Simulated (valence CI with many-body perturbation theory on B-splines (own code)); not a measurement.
# Og⁸⁵⁺: electric-dipole lines

Level of theory: relativistic CI+MBPT: five valence electrons over a frozen Dirac-Fock core [Ar] 3d10, a basis of 11 s, 11 p, 10 d, 8 f, 5 g, 2 h functions for each j, with the one-electron correlation potential Σ1 (screened to all orders), the two-electron term Σ2, the three-electron term Σ3, Breit, model QED; selected single and double excitations, second order for the rest, scaled by the run's own slope (own B-spline code, finite nucleus).

The last digits are not significant, and no measured levels were compared; by estimate large intervals hold to a few tenths of a per cent, small ones and those within an open d or f shell to about a per cent. Among the levels kept, up to 2300 cm⁻¹ of a level comes from second order outside the variational space, and about a tenth of that is noise between levels of different J, which matters for small intervals. The start configuration was taken from a lighter ion of the sequence.

Lines 51 to 100 of 600 in falling wavelength, among levels below 2788.2 eV, chosen from the strongest by gf and those to the six lowest levels. Wavelengths and rates use the calculated energies. Electric multipoles are in the length gauge, E1 and E2 with the static RPA response of the core. Weak lines are less certain than strong ones. Lines between different terms over intervals too small for the method are left out, as are lines whose strength nearly cancels. The highest levels of a list are the least certain.

Levels are named by their leading jj configuration (3d3/2^4 stands for four electrons in 3d with j = 3/2), which in mixed levels can hold well under half, so a name can repeat and another be missing. Letters in brackets count levels of one name in rising energy.

```tsv
λ vac (Å)	Upper	Lower	A (s⁻¹)	log gf	Branch %
55.29	(4s 4p1/2^2 4p3/2 4f7/2) J=9/2 [a]	(4s^2 4p1/2 4p3/2 4f7/2) J=7/2 [a]	3.68e+10	-0.77	2.3
55.24	(4s 4p1/2^2 4p3/2 4d3/2) J=1/2 [a]	(4s^2 4p1/2 4p3/2 4d3/2) J=1/2 [a]	5.25e+10	-1.32	24.8
55.22	(4s 4p1/2^2 4d3/2 4d5/2) J=5/2 [a]	(4s^2 4p1/2 4d3/2 4d5/2) J=5/2 [a]	3.66e+10	-1.00	1.5
55.21	(4s 4p1/2^2 4d3/2 4d5/2) J=3/2 [a]	(4s^2 4p1/2 4d3/2 4d5/2) J=3/2 [a]	3.50e+10	-1.19	1.2
55.16	(4s 4p1/2^2 4p3/2 4f5/2) J=5/2 [a]	(4s^2 4p1/2 4p3/2 4f5/2) J=5/2 [a]	2.84e+10	-1.11	0.7
55.15	(4s 4p1/2^2 4p3/2 4f5/2) J=7/2 [a]	(4s^2 4p1/2 4p3/2 4f5/2) J=5/2 [a]	2.32e+10	-1.07	0.4
55.15	(4s 4p1/2^2 4d3/2 4d5/2) J=7/2 [a]	(4s^2 4p1/2 4d3/2 4d5/2) J=7/2 [a]	4.25e+10	-0.81	2.7
55.08	(4s 4p1/2^2 4p3/2 4f5/2) J=5/2 [a]	(4s^2 4p1/2 4p3/2 4f5/2) J=7/2 [a]	3.79e+10	-0.99	1.0
55.08	(4s 4p1/2^2 4p3/2 4f5/2) J=7/2 [a]	(4s^2 4p1/2 4p3/2 4f5/2) J=7/2 [a]	4.31e+10	-0.80	0.7
55.07	(4s 4p1/2^2 4p3/2 4d3/2) J=5/2 [a]	(4s^2 4p1/2 4p3/2 4d3/2) J=5/2 [a]	4.49e+10	-0.91	11.4
55.04	(4s 4p1/2^2 4p3/2 4f7/2) J=3/2	(4s^2 4p1/2 4p3/2 4f7/2) J=5/2 [b]	8.02e+10	-0.84	7.4
55.00	(4s 4p1/2^2 4p3/2 4f5/2) J=7/2 [b]	(4s^2 4p1/2 4d3/2 4d5/2) J=7/2 [b]	2.75e+10	-1.00	0.1
54.97	(4s 4p1/2^2 4p3/2^2) J=5/2	(4s^2 4p1/2 4p3/2^2) J=3/2	5.15e+10	-0.85	0.5
54.96	(4s 4p1/2^2 4p3/2 4f5/2) J=1/2	(4s^2 4p1/2 4p3/2 4f5/2) J=3/2 [a]	6.57e+10	-1.23	2.6
54.96	(4s 4p1/2^2 4d3/2 4f5/2) J=5/2 [a]	(4s^2 4p1/2 4d3/2 4f5/2) J=5/2 [a]	5.49e+10	-0.83	2.9
54.92	(4s 4p1/2^2 4p3/2 4d3/2) J=7/2	(4s^2 4p1/2 4p3/2 4d3/2) J=7/2	4.69e+10	-0.77	14.3
54.87	(4s 4p1/2^2 4p3/2 4d3/2) J=3/2 [a]	(4s^2 4p1/2 4p3/2 4d3/2) J=5/2 [a]	3.81e+10	-1.16	1.6
54.87	(4s 4p1/2^2 4p3/2 4f7/2) J=5/2 [a]	(4s^2 4p1/2 4p3/2 4f7/2) J=7/2 [b]	3.62e+10	-1.01	1.5
54.76	(4s 4p1/2^2 4p3/2 4d5/2) J=5/2 [a]	(4s^2 4p1/2 4p3/2 4d5/2) J=3/2 [a]	5.54e+10	-0.83	0.6
54.67	(4s 4p1/2^2 4d3/2 4d5/2) J=9/2	(4s^2 4p1/2 4d3/2 4d5/2) J=9/2	4.66e+10	-0.68	9.5
54.65	(4s 4p1/2^2 4p3/2 4d5/2) J=7/2 [b]	(4s^2 4p1/2 4p3/2 4d5/2) J=5/2 [b]	2.83e+10	-0.99	0.1
54.62	(4s 4p1/2^2 4d5/2^2) J=1/2	(4s^2 4p1/2 4d5/2^2) J=1/2	1.14e+11	-0.99	1.8
54.36	(4s 4p1/2^2 4d3/2 4d5/2) J=5/2 [a]	(4s^2 4p1/2 4d3/2 4d5/2) J=7/2 [a]	3.57e+10	-1.02	1.4
54.31	(4s 4p1/2^2 4d3/2 4f5/2) J=7/2 [a]	(4s^2 4p1/2 4d3/2 4f5/2) J=9/2	9.46e+10	-0.48	35.2
54.05	(4s 4p1/2^2 4p3/2 4d5/2) J=1/2	(4s^2 4p1/2 4p3/2 4d5/2) J=3/2 [b]	9.60e+10	-1.08	2.6
53.91	(4s 4p1/2^2 4d3/2 4d5/2) J=9/2	(4s^2 4p1/2 4d3/2 4d5/2) J=7/2 [a]	1.36e+10	-1.23	2.8
53.87	(4s 4p1/2^2 4p3/2 4f7/2) J=5/2 [a]	(4s^2 4p1/2 4p3/2 4f7/2) J=5/2 [a]	2.40e+10	-1.20	1.0
53.72	(4s 4p1/2^2 4p3/2 4f5/2) J=5/2 [b]	(4s^2 4p1/2 4p3/2 4f5/2) J=3/2 [b]	1.72e+10	-1.35	0.0
53.68	(4s 4p1/2^2 4d3/2 4f5/2) J=5/2 [b]	(4s^2 4p1/2 4d3/2 4f5/2) J=7/2 [a]	7.12e+10	-0.73	1.7
53.57	(4s 4p1/2^2 4p3/2 4d5/2) J=3/2 [b]	(4s^2 4p1/2 4p3/2 4d5/2) J=1/2	4.76e+10	-1.09	0.1
53.57	(4s 4p1/2^2 4p3/2 4f7/2) J=5/2 [a]	(4s^2 4p1/2 4p3/2 4f7/2) J=7/2 [a]	3.16e+10	-1.09	1.3
53.51	(4s 4p1/2^2 4d3/2^2) J=5/2	(4s^2 4p1/2 4d3/2^2) J=5/2	6.52e+10	-0.77	16.3
53.37	(4s 4p1/2^2 4d3/2 4d5/2) J=3/2 [b]	(4s^2 4p1/2 4p3/2 4f5/2) J=5/2 [a]	2.81e+10	-1.32	0.8
53.37	(4s 4p1/2^2 4p3/2^2) J=1/2	(4s^2 4p1/2 4p3/2^2) J=1/2	1.15e+11	-1.01	0.4
53.27	(4s 4p1/2^2 4p3/2 4f5/2) J=3/2 [b]	(4s^2 4p1/2 4p3/2 4f5/2) J=1/2	4.16e+10	-1.15	0.1
53.22	(4s 4p1/2^2 4p3/2 4d5/2) J=3/2 [b]	(4s^2 4p1/2 4p3/2 4d5/2) J=3/2 [b]	6.48e+10	-0.96	0.2
53.03	(4s 4p1/2^2 4d5/2^2) J=3/2	(4s^2 4p1/2 4d5/2^2) J=5/2	1.02e+11	-0.76	1.6
52.83	(4s 4p1/2^2 4p3/2 4d5/2) J=3/2 [a]	(4s^2 4p1/2 4p3/2 4d5/2) J=5/2 [a]	8.65e+10	-0.84	1.1
52.52	(4s 4p1/2^2 4d5/2^2) J=3/2	(4s^2 4p1/2 4d5/2^2) J=3/2	2.77e+10	-1.34	0.4
52.46	(4s 4p1/2^2 4d3/2 4d5/2) J=5/2 [b]	(4s^2 4p1/2 4d3/2 4d5/2) J=3/2 [a]	2.43e+10	-1.22	0.4
52.33	(4s 4p1/2^2 4p3/2 4f7/2) J=5/2 [b]	(4s^2 4p1/2 4p3/2 4f7/2) J=3/2	7.78e+10	-0.72	0.2
52.32	(4s 4p1/2^2 4d3/2 4f5/2) J=7/2 [b]	(4s^2 4p1/2 4d3/2 4f5/2) J=7/2 [a]	4.99e+10	-0.79	1.3
52.19	(4s 4p1/2^2 4d5/2^2) J=7/2	(4s^2 4p1/2 4d5/2^2) J=9/2	1.04e+11	-0.47	1.4
52.07	(4s 4p1/2^2 4d3/2 4d5/2) J=7/2 [b]	(4s^2 4p1/2 4d3/2 4d5/2) J=9/2	8.07e+10	-0.58	1.1
52.05	(4s 4p1/2^2 4p3/2 4f5/2) J=3/2 [b]	(4s^2 4p1/2 4p3/2 4f5/2) J=3/2 [b]	3.48e+10	-1.25	0.1
51.91	(4s 4p1/2^2 4p3/2 4d5/2) J=7/2 [a]	(4s^2 4p1/2 4p3/2 4d5/2) J=9/2	4.32e+10	-0.86	0.7
51.89	(4s 4p1/2^2 4p3/2 4f7/2) J=5/2 [b]	(4s^2 4p1/2 4p3/2 4f7/2) J=5/2 [b]	6.88e+10	-0.78	0.2
51.71	(4s 4p1/2^2 4d3/2 4f5/2) J=9/2	(4s^2 4p1/2 4d3/2 4f5/2) J=9/2	6.68e+10	-0.57	24.0
51.36	(4s 4p1/2^2 4d5/2^2) J=7/2	(4s^2 4p1/2 4d5/2^2) J=7/2	3.75e+10	-0.93	0.5
51.18	(4s 4p1/2^2 4p3/2 4f7/2) J=7/2 [b]	(4s^2 4p1/2 4p3/2 4f7/2) J=9/2 [b]	8.60e+10	-0.57	0.2
```

Timing: a run of the calculation behind this took 4.3 min of wall time on one thread of Arm Neoverse V1. The host was shared with other jobs.
